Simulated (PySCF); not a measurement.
Al2Cl4H2, neutral, multiplicity 1.

```xyz
8

Al     0.0000     0.0000     1.2821
Al     0.0000     0.0000    -1.2821
H     -1.1563     0.0000     0.0000
Cl     0.0000     1.8493     2.2559
Cl     0.0000    -1.8493     2.2559
H      1.1563     0.0000     0.0000
Cl     0.0000     1.8493    -2.2559
Cl     0.0000    -1.8493    -2.2559
```
Charge 0, spin multiplicity 1.

Geometry: B3LYP-D3(BJ)/def2-SVP. The isomer is the one that the SMILES or the coordinates give; other isomers of the formula were not compared.

Calculation: PBE/pcSseg-1 run with PySCF. Non-relativistic, no solvent.

Q: Give the absolute GIAO shielding of each atom: isotropic value and principal components (ppm). (An estimate is asked for; the answer gives what the named calculation found.)

A: 
| atom | σ(iso) | σ11 | σ22 | σ33 | span |
|---|---|---|---|---|---|
| Al1 | 458.3 | 386.9 | 404.9 | 583.2 | 196.3 |
| Al2 | 458.3 | 386.9 | 404.9 | 583.2 | 196.3 |
| H3 | 26.2 | 24.1 | 24.2 | 30.3 | 6.1 |
| Cl4 | 953.4 | 842.8 | 926.6 | 1090.7 | 247.9 |
| Cl5 | 953.4 | 842.8 | 926.6 | 1090.7 | 247.9 |
| H6 | 26.2 | 24.1 | 24.2 | 30.3 | 6.1 |
| Cl7 | 953.4 | 842.8 | 926.6 | 1090.7 | 247.9 |
| Cl8 | 953.4 | 842.8 | 926.6 | 1090.7 | 247.9 |
